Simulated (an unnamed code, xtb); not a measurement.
One start relaxed at several levels (xtb for GFN2-xTB, else the unnamed code in def2-TZVP; the unnamed code runs unrestricted): [trisilylamine]+ (intended: bonds 9 H–Si, 3 N–Si), every atom displaced at random, sigma 0.20 A.

```xyz
13

Si    -1.8218     0.9234     0.8620
N      0.0710    -0.0617     0.1633
Si     0.7397    -1.6462     0.5876
Si     0.9011     0.9210    -1.4144
H     -2.2665    -0.0983     0.9778
H     -1.0228     1.4237     1.5128
H     -1.8796     1.1850    -0.4729
H     -0.8557    -2.1228     1.1078
H      0.9685    -2.5011    -0.3837
H      1.4707    -1.2855     1.6017
H      2.0467     1.8227    -0.4158
H      1.7508    -0.2570    -1.8331
H     -0.1020     1.6968    -2.2929
```
Charge +1, spin multiplicity 2.

Bonds are judged by distance (1.2 times the sum of covalent radii, 1.32 for bridging hydrogen, 1.5 where pieces are held stiffly; atoms across a flat four-ring of two O, N, S or halogen bridges, and doubly bridged s-block atoms, are not joined).

The multiplicity alone is fixed; the levels may sit in different spatial states.

```
level     first stationary point  lowering from it (kcal/mol)  final structure  point group  N–Si bonds (Å)  Si–H bonds (Å)  lowest mode (cm⁻¹)  rough cost (core-s, shared machine)
--------  ----------------------  ---------------------------  ---------------  -----------  --------------  --------------  ------------------  -----------------------------------
GFN2-xTB                 minimum                          0.0       same bonds          C3h           1.777  1.456 to 1.467                  56                                    -
PBE                      minimum                          0.0       same bonds          C3h           1.808  1.484 to 1.496                  66                                  800
PBE0                     minimum                          0.0       same bonds          C3h             [?]             [?]                  69                                 1000
```

### Question
Estimate the withheld PBE0 entries.

### Answer

- PBE0, N–Si bonds (Å): 1.811
- PBE0, Si–H bonds (Å): 1.475 to 1.482

GFN2-xTB: This xTB method has no spin polarisation; the multiplicity only sets the occupations.
PBE: Another start of this set ends 8.99 kcal/mol lower at this level (bonds 3 H–N, 6 H–Si, 1 N–Si, 2 Si–Si; Cs).
PBE: At the end point <S²> = 0.75.
PBE0: Another start of this set ends 9.50 kcal/mol lower at this level (bonds 3 H–N, 6 H–Si, 1 N–Si, 2 Si–Si; Cs).
PBE0: At the end point <S²> = 0.76.
